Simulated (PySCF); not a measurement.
Ranking problems on computed properties.

Species are written as SMILES; each is one conformer at its optimised geometry, gas phase, non-relativistic unless stated. Electronic properties by PySCF.

The conformers computed, where there is a choice (atom-mapped SMILES and torsion angles):
- `[Cl:1][CH:2]([Cl:3])[C:4]1=[CH:5][CH:6]=[CH:7][CH2:8]1`: Cl1–C2–C4–C5 -119°
- `[CH2:1]=[C:2]([Br:3])[C:4](=[CH2:5])[CH2:6][CH3:7]`: C1–C2–C4–C5 174°, C2–C4–C6–C7 -76°
- `[N:1]#[C:2][S:3][c:4]1[cH:5][cH:6][cH:7][cH:8][cH:9]1`: C2–S3–C4–C5 -94°
- `[CH2:1]=[C:2]1[C@@H:3]([Br:4])[C@@H:5]1[CH2:6][CH3:7]`: C3–C5–C6–C7 84°
- `[CH3:1][CH2:2][c:3]1[cH:4][c:5]([CH3:6])[cH:7][cH:8][c:9]1[CH:10]=[O:11]`: C1–C2–C3–C4 97°, C8–C9–C10–O11 -177°
- `[CH3:1][S:2][CH:3]=[C:4]=[O:5]`: C1–S2–C3–C4 98°
- `[CH3:1][O:2][Ge@@:3]([AsH2:4])([CH2:5][SiH3:6])[CH:7]1[CH2:8][CH2:9]1`: C1–O2–Ge3–As4 -50°, O2–Ge3–C5–Si6 39°, O2–Ge3–C7–C8 95°, H–As4–Ge3–O2 -77°, H–As4–Ge3–O2 -169°

The conformers of `C=NB1NBNBN1`, `Br[C@H]1[C@@H]2CC[C@H]1C2`, `C=C1CCC[C@@H]1Br` and `BrC1=CCCCC1` aren't listed.

Question: Rank by HOMO–LUMO gap, lowest first (B3LYP/def2-SVPD at PBE0-D3(BJ)/def2-SVP geometries).
A. `c1cc(ccc1)SC#N`
B. `[OH][Ge]([Cl])([Cl])[Cl]`
C. `C=C(Br)C(=C)CC`
D. `Br[SiH3]`
E. `C[C@@H]1C=C[C@]1(C)Br`
F. `C=NB1NBNBN1`
G. `Br[C@H]1[C@@H]2CC[C@H]1C2`
H. `ClC(Cl)C1=CC=CC1`

Answer: H (4.97 eV), C (5.26 eV), F (5.76 eV), A (5.93 eV), E (6.34 eV), B (6.95 eV), G (7.12 eV), D (7.44 eV).

Q: By how much do the two ends of that ranking differ?

A: By 2.47 eV, between `[SiH3]Br` and `ClC(Cl)C1=CC=CC1`.

Question: Rank by lowest singlet excitation, highest first (TDDFT B3LYP/def2-SVPD at PBE0-D3(BJ)/def2-SVP geometries).
A. `C=C1CCC[C@@H]1Br`
B. `[SiH3]Br`
C. `ClC(Cl)C1=CC=CC1`
D. `[OH][Ge]([Cl])([Cl])[Cl]`

Answer: B (6.34 eV), D (5.84 eV), A (5.09 eV), C (4.62 eV).

Q: By how much do the two ends of that ranking differ?

A: By 1.72 eV, between `[SiH3]Br` and `ClC(Cl)C1=CC=CC1`.

Question: Rank by smallest rotational constant, lowest first (PBE0-D3(BJ)/def2-SVP).
A. `N#CSc1ccccc1`
B. `C[O][Ge@@]([AsH2])([CH2][SiH3])[CH]1CC1`
C. `C(SC)=C=O`
D. `C[C@@H]1C=C[C@]1(C)Br`
E. `CCC1=C(C=O)C=CC(C)=C1`
F. `[SiH3]Br`
G. `C=C1[C@@H](Br)[C@@H]1CC`

Answer: B (0.440 GHz), E (0.601 GHz), G (0.754 GHz), A (0.830 GHz), D (1.204 GHz), C (2.026 GHz), F (4.261 GHz).

Q: Give the two extremes of that set in cm⁻¹.

A: `C[O][Ge@@]([AsH2])([CH2][SiH3])[CH]1CC1`: 0.0147 cm⁻¹; `[SiH3]Br`: 0.1421 cm⁻¹.

Question: Rank by lowest triplet excitation (Tamm–Dancoff), highest first (TDA B3LYP/def2-SVPD at PBE0-D3(BJ)/def2-SVP geometries).
A. `C=NB1NBNBN1`
B. `[SiH3]Br`
C. `C1=C(CC=C1)C(Cl)Cl`
D. `N#CSc1ccccc1`
E. `[OH][Ge]([Cl])([Cl])[Cl]`

Answer: B (5.96 eV), E (5.46 eV), D (4.08 eV), A (3.57 eV), C (2.89 eV).

Q: By how much do the two ends of that ranking differ?

A: By 3.07 eV, between `[SiH3]Br` and `ClC(Cl)C1=CC=CC1`.

Question: Rank by HOMO energy, lowest first (B3LYP/def2-SVPD at PBE0-D3(BJ)/def2-SVP geometries).
A. `C[C@@H]1C=C[C@]1(C)Br`
B. `N#CSc1ccccc1`
C. `[OH][Ge]([Cl])([Cl])[Cl]`
D. `BrC1=CCCCC1`
E. `C=NB1NBNBN1`
F. `C1([C@H](CCC1)Br)=C`
G. `Br[C@H]1[C@@H]2CC[C@H]1C2`

Answer: C (-9.30 eV), B (-7.51 eV), G (-7.35 eV), A (-7.17 eV), F (-7.00 eV), E (-6.77 eV), D (-6.60 eV).

Q: Give the two extremes of that set in hartree.

A: `[OH][Ge]([Cl])([Cl])[Cl]`: -0.342 Eh; `BrC1=CCCCC1`: -0.242 Eh.

Question: Rank by dipole moment, lowest first (B3LYP/def2-SVPD at PBE0-D3(BJ)/def2-SVP geometries).
A. `C[C@@H]1C=C[C@]1(C)Br`
B. `[SiH3]Br`
C. `C=C1[C@@H](Br)[C@@H]1CC`
D. `c1cc(SC#N)ccc1`
E. `C=C(Br)C(=C)CC`

Answer: B (1.33 D), E (1.88 D), C (2.15 D), A (2.33 D), D (4.84 D).

Q: By how much do the two ends of that ranking differ?

A: By 3.51 D, between `N#CSc1ccccc1` and `[SiH3]Br`.

Wall-clock times: PBE0-D3(BJ)/def2-SVP geometry optimisation (7 runs, 5 to 24 atoms), 6 s to 15 min each on 1 to 2 threads; TDDFT B3LYP/def2-SVPD (11 runs, 5 to 16 atoms), 11 s to 5 min each on one thread. They ran on various AMD EPYC and Arm Neoverse processors (where recorded). This isn't a like-for-like benchmark. Some hosts were shared with other jobs.
